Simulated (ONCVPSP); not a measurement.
potassium: ONCV pseudisation with PBE, scalar-relativistic reference atom.

* Element: K (Z = 19)
* Generator: ONCVPSP 4.0.1
* Type: optimised norm-conserving Vanderbilt (ONCV)
* Functional: PBE
* Relativity: scalar-relativistic
* Frozen core: [Ar]
* Valence charge: 1
* Reference configuration: 4s1
* Partial waves: 4s: rc 4.00 bohr, ncon 3, nbas 7, qcut 1.3 1/bohr, 3 projectors, debl 2.3 Ha; p scattering state at 0.06 Ha: rc 3.25 bohr, ncon 3, nbas 7, qcut 2.4 1/bohr, 3 projectors, debl 1.2 Ha; d scattering state at 0.02 Ha: rc 3.95 bohr, ncon 4, nbas 9, qcut 2.7 1/bohr, 1 projector
* Local potential: polynomial inside 2.85 bohr (lpopt 5, dvloc0 -1 Ha)
* Core correction: none

All-electron outer shells of the reference configuration (PBE, scalar-relativistic, ld1.x):

```
shell  level (eV)  outermost node (bohr)  outermost maximum (bohr)
   3p      -18.81                   0.45                      1.15
   4s       -2.32                   1.59                      4.18
```

Question: Estimate the cutoffs (Ha) at which the residual kinetic energy of the hardest occupied pseudo-wave falls to 1 and 0.1 mHa per electron.

Answer: 0.9 Ha and 6.5 Ha. The cutoffs count occupied waves only; projector 3 of the p channel, the hardest unoccupied one, needs 32 Ha at the loose tolerance.

Question: Does the potential have ghost states?

Answer: Ghosts flagged at negative energy: p at -13630.0 eV; GHOST(+) flagged for p at 78.4 eV, s at 100.5 eV, s at 177.9 eV, p at 191.2 eV, s at 304.6 eV and 2 more. A true bound ghost makes a file unfit for plane-wave use.

Its largest configuration-test error is +10 meV (4s0.5). 1 of 2 tests not solved or not reliable.

Time and hardware: the ONCVPSP run behind this needed 4.9 s of wall time on one thread (processor not recorded).
